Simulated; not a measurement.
Problem. These are the eigenvalues of the occupied orbitals of an atom or ion with whole-number occupations (eV). Method: scalar-relativistic Kohn-Sham, AM05, spin-polarised, spherical densities, point nucleus; computed with a radial shooting solver on a logarithmic mesh with Libxc functionals.

orbital  eigenvalue
1s up     -162282.2
1s down   -162282.1
2s up     -32042.25
2s down   -32042.16
2p up     -25007.81
2p down   -25007.71
3s up     -8430.041
3s down   -8429.986
3p up     -6536.341
3p down   -6536.284
3d up     -5247.563
3d down   -5247.494
4s up     -2322.073
4s down   -2321.980
4p up     -1708.630
4p down   -1708.534
4d up     -1217.722
4d down   -1217.617
4f up     -737.2720
4f down   -737.1732
5s up     -568.9723
5s down   -568.7785
5p up     -368.9481
5p down   -368.7703
5d up     -196.3386
5d down   -196.1091
6s up      -99.9817
6s down    -98.8296
6p up      -51.7830
6p down    -50.0194
5f up      -38.7944
5f down    -38.1633
7s up      -16.4645
6d up      -15.0063
7s down    -14.7281
7p up       -8.3893

Which element is it, and in what charge state? The configuration may be excited. Open shells, if any, are filled with parallel spins first.

Solution. Z = 105, dubnium, charge +1: Db+ in [Hg] 5f14 6p5 6d2 7s2 7p1. The list shows which subshells hold electrons but not how many an open one holds; the 1s level, -5963.8 hartree, gives Z - s = 109.2 by -(Z - s)^2/2, which with screening and relativity narrows Z to a few neighbours, and the depths of the outer levels then fix element, charge and occupations together.

Cost: the run behind this took 0.43 s of wall time on one thread (processor not recorded).
